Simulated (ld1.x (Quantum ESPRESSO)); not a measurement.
## Scattering properties, PAW potential for thulium (Tm)

```
Element                 : thulium
Generator               : ld1.x (Quantum ESPRESSO) 7.5
Type                    : PAW
Functional              : PBE
Relativity              : fully relativistic
Frozen core             : [Kr] 4d10
Valence charge          : 23
Reference configuration : 4f13 5s2 5p6 5d0 6s2 6p0
Partial waves           : 5s (bound): rcut 1.75, rcutus 2.20 bohr; 6s (bound): rcut 1.75, rcutus 2.20 bohr; 5p (bound): rcut 2.00, rcutus 2.75 bohr; 6p (bound, empty): rcut 2.00, rcutus 2.75 bohr; 5d (bound, empty): rcut 2.65, rcutus 3.50 bohr; 5d channel at 4.2 Ry: rcut 2.65, rcutus 3.50 bohr; 4f (bound): rcut 1.10, rcutus 1.30 bohr; 4f channel at 1.95 Ry: rcut 1.10, rcutus 1.30 bohr
Local potential         : all-electron potential smoothed inside 3.35 bohr (lloc = -1)
Core correction         : Bessel-smoothed model core inside 1.10 bohr
Augmentation charge     : BG, radius 0.95 bohr
```

Open shells are filled in proportion to 2j + 1 (rel_dist='average').

The phase is arctan(r·u′/u) with u = r·R(r), unwrapped; energies in Ry, scanned from -6 to 5 Ry. A pole is an energy at which the radial function vanishes at the test radius. The pseudo phase is shifted by a multiple of π to meet the all-electron one at the reference energy, and phase errors are pseudo minus all-electron; the curves can meet again beyond the range given. Levels narrower than the energy grid can be missing from the lists of poles.

| channel | radius (bohr) | reference energy (Ry) | poles, all-electron | poles, pseudo | unbroken range about the reference energy with phases within 0.05 rad | phase error 1 Ry above the reference energy (rad) |
| --- | --- | --- | --- | --- | --- | --- |
| p1/2 | 3.80 | -0.10 | -2.26, 1.25 | -2.26, 1.25 | below 3.0 | -0.000 |
| p3/2 | 3.80 | -0.08 | -1.84, 1.47 | -1.84, 1.46 | below 3.0 | -0.000 |
| d3/2 | 3.80 | -0.07 | 0.24, 2.98 | 0.26, 3.10 | below 0.6 | +0.148 |
| d5/2 | 3.80 | -0.05 | 0.28, 3.04 | 0.30, 3.14 | below 0.7 | +0.116 |
| f5/2 | 3.80 | -0.28 | -0.26, 2.15 | -0.26, 2.15 | below 3.3 | +0.007 |
| f7/2 | 3.80 | -0.19 | 2.17 | 2.17 | below 3.3 | +0.009 |

The ghost test of this file was not conclusive.

Phases in the f7/2 channel:

```csv
E (Ry),all-electron,pseudo
-6.00,1.467,1.467
-5.48,1.463,1.463
-4.96,1.458,1.458
-4.44,1.452,1.452
-3.92,1.445,1.445
-3.40,1.437,1.437
-2.88,1.427,1.427
-2.36,1.414,1.414
-1.84,1.398,1.398
-1.32,1.375,1.375
-0.80,1.340,1.340
-0.28,1.257,1.258
0.24,1.173,1.175
0.76,0.686,0.694
1.28,-1.053,-1.050
1.80,-1.466,-1.466
2.32,-1.605,-1.605
2.84,-1.731,-1.726
3.36,-2.078,-2.012
3.88,-4.161,-3.932
4.40,-4.551,-4.501
4.92,-4.651,-4.619
```

Cost: the calculation behind this took 4.8 s of wall time on one thread (processor not recorded).
